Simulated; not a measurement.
All-electron atom: No II in [Rn] 5f14 7s1.

All-electron calculation, Dirac Kohn-Sham, PBEsol, spin-unpolarised, spherical densities, finite nucleus; Fermi nuclear charge, rms radius 5.9 fm (estimated from 0.836 A^(1/3) + 0.57 fm). Program: a radial shooting solver on a logarithmic mesh with Libxc functionals.

Energy parts (hartree):
part                       energy
total                 -36750.9584
kinetic                47991.5695
electron-nucleus      -97657.8466
Hartree                13489.8849
exchange-correlation    -574.5661

Orbitals (lengths in bohr, moments of r in powers of bohr; r(max) is where P^2 peaks):
| orbital | occ. | eigenvalue (hartree) | r(max) | small-component weight |
|---|---|---|---|---|
| 1s1/2 | 2 | -5491.404 | 0.006639 | 1.63e-01 |
| 2s1/2 | 2 | -1068.445 | 0.04115 | 3.92e-02 |
| 2p1/2 | 2 | -1035.985 | 0.02831 | 3.96e-02 |
| 2p3/2 | 4 | -797.7499 | 0.03865 | 3.18e-02 |
| 3s1/2 | 2 | -278.2963 | 0.1170 | 1.37e-02 |
| 3p1/2 | 2 | -262.9860 | 0.1074 | 1.37e-02 |
| 3p3/2 | 4 | -206.6358 | 0.1277 | 1.14e-02 |
| 3d3/2 | 4 | -182.5383 | 0.09729 | 1.13e-02 |
| 3d5/2 | 6 | -171.8817 | 0.1025 | 1.07e-02 |
| 4s1/2 | 2 | -75.00541 | 0.2592 | 5.16e-03 |
| 4p1/2 | 2 | -67.79630 | 0.2540 | 5.07e-03 |
| 4p3/2 | 4 | -52.36067 | 0.2921 | 4.18e-03 |
| 4d3/2 | 4 | -40.99537 | 0.2785 | 3.96e-03 |
| 4d5/2 | 6 | -38.28764 | 0.2889 | 3.76e-03 |
| 4f5/2 | 6 | -23.30485 | 0.2400 | 3.42e-03 |
| 4f7/2 | 8 | -22.54368 | 0.2444 | 3.34e-03 |
| 5s1/2 | 2 | -17.49834 | 0.5249 | 1.82e-03 |
| 5p1/2 | 2 | -14.47090 | 0.5341 | 1.72e-03 |
| 5p3/2 | 4 | -10.39718 | 0.6094 | 1.37e-03 |
| 5d3/2 | 4 | -5.97160 | 0.6422 | 1.15e-03 |
| 5d5/2 | 6 | -5.37427 | 0.6655 | 1.07e-03 |
| 6s1/2 | 2 | -2.58599 | 1.099 | 4.35e-04 |
| 6p1/2 | 2 | -1.68110 | 1.188 | 3.47e-04 |
| 6p3/2 | 4 | -1.07342 | 1.419 | 2.28e-04 |
| 5f5/2 | 6 | -0.51420 | 0.7780 | 5.83e-04 |
| 5f7/2 | 8 | -0.42831 | 0.7954 | 5.48e-04 |
| 7s1/2 | 1 | -0.35916 | 2.934 | 4.94e-05 |
| 6d3/2 | 0 | -0.23681 | 2.101 | 6.87e-05 |
| 7p1/2 | 0 | -0.22223 | 3.655 | 2.98e-05 |
| 6d5/2 | 0 | -0.21359 | 2.281 | 5.69e-05 |
| 7p3/2 | 0 | -0.17742 | 4.406 | 2.22e-05 |

The highest occupied level is 7s1/2 at -9.773 eV. Summed over all electrons, <r^2> = 65.08 bohr^2, which gives a Langevin (diamagnetic) susceptibility term of -51.5 x 10^-6 cm^3/mol.

Run on one thread of a shared host, so times are rough (Arm Neoverse V2): 0.21 s of CPU time, 0.21 s wall, 16 iterations on 2398 mesh points.
